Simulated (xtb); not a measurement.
C3H4ClF, SMILES C/C=C(\F)Cl. All values are semi-empirical tight-binding results from xtb (GFN2-xTB unless named), good for trends rather than for accurate numbers. Coordinates come from a GFN2-xTB optimisation.

| Item | Result |
|---|---|
| point group as xtb finds it | Cs |
| orbital gap | 4.76 eV |
| dipole moment | 2.41 D |
| zero-point energy | 38.6 kcal/mol |
| G − E(el) at 298.15 K (modified RRHO) | 20.0 kcal/mol |
| static polarisability (D4 model) | 52.2 bohr³ |
| solvation energy, GFN2-xTB/ALPB(water) | -2.1 kcal/mol |
| solvation energy, GFN2-xTB/ALPB(ch2cl2) | -4.1 kcal/mol |
